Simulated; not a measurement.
Reactions of CH₆BFSi (`FBC[SiH3]`).

Computed with an electronic-structure code on PBE0-D4/def2-TZVP structures; ΔE is electronic, products minus reactants. CCSD(T)/CBS is the MP2 limit (def2-TZVPP, def2-QZVPP) plus CCSD(T) − MP2 in def2-TZVPP, frozen cores. This one scheme is used for every species. Functionals use def2-TZVPP. B3LYP here is the variant with VWN-RPA as its local correlation; programs differ in this. Elements past krypton have def2 core potentials. For As, Ge, In, Se outer-core shells are correlated without core-valence functions, which leaves a few kJ/mol of doubt a bond. Scalar relativity is left out up to krypton. Each species was taken in one conformer, which may not be the lowest. Close contacts that the SMILES don't draw, and that count in the energies: Al···Cl 2.52 Å in `C[SiH](Cl)[SiH2][AlH2]`.

```
                                                                        reaction  CCSD/CBS(def2) (kJ/mol)  B3LYP-D4 (kJ/mol)  PBE0-D4 (kJ/mol)  ωB97M-V (kJ/mol)
                     `FBC[SiH3]` + `O=C=N[SiH2]F` → `O=C=NBF` + `F[SiH2]C[SiH3]`                        1                 -4                -6                -3
                                       `FBC[SiH3]` + `NBF` → `FBN[SiH3]` + `CBF`                      -36                -35               -27               -33
                               `FBC[SiH3]` + `CC[Se]C` → `CC[Se]BF` + `CC[SiH3]`                      -45                -47               -48               -43
                       `FBC[SiH3]` + `CO[SiH](O)O` → `CO[SiH](O)O[SiH3]` + `CBF`                      -99               -101               -87               -94
 `FBC[SiH3]` + `C[SiH](Cl)[SiH2][AlH2]` → `[AlH2][SiH2]BC[SiH3]` + `C[SiH](F)Cl`                       31                 37                47                43
          `FBC[SiH3]` + `C[O][In]([OH])[OH]` → `C[O][In]([OH])[O][SiH3]` + `CBF`                      -98                -96               -85               -92
`FBC[SiH3]` + `C=[CH][Ge]([F])([F])[F]` → `C=CBC[SiH3]` + `[F][Ge]([F])([F])[F]`                       90                 89                87                89
                               `FBC[SiH3]` + `B[AsH2]` → `[SiH3]CB[AsH2]` + `BF`                        4                  2                 3                 4
                                           `FBC[SiH3]` + BH₃ → `BBC[SiH3]` + H–F                      149                152               139               154
           `FBC[SiH3]` + `BO[SiH2][GeH2][F]` → `FB(F)C[SiH3]` + `BO[SiH2][GeH3]`                     -113               -108              -115              -113
```

Q: Give the CCSD(T)/CBS values in the same order. (Estimate.)

A: the program gave: -1, -35, -47, -96, 35, -95, 89, 2, 147, -113 kJ/mol.

Largest T1 diagnostic: 0.017, for `C[O][In]([OH])[OH]`.

Wall times of runs on species here (2 to 15 atoms): PBE0-D4/def2-TZVPP single point (29 runs), 0.15 to 12 s each on 2 to 4 threads, plus one NVIDIA H100 GPU for one of the runs; B97M-V/def2-TZVPP single point (19 runs), 0.45 to 25 s each on 2 to 4 threads; CCSD(T)/def2-QZVPP single point (7 runs), 0.75 s to 2.8 min each on 2 threads, plus one NVIDIA H100 GPU for 3 of the runs; MP2/def2-QZVPP single point (22 runs), 4.1 to 38 s each on 2 to 4 threads, plus one NVIDIA H100 GPU for 3 of the runs; PBE0-D4/def2-TZVP relaxation (29 runs), 0.76 s to 2.6 min each on 2 to 4 threads, plus one NVIDIA H100 GPU for 3 of the runs; PBE0-D4/def2-TZVP vibrational analysis (18 runs), 1.2 s to 3.5 min each on 2 to 4 threads. They ran on various AMD EPYC, Arm Neoverse and Intel Xeon processors (where recorded). Some hosts and some GPUs were shared, and the program was a development build.
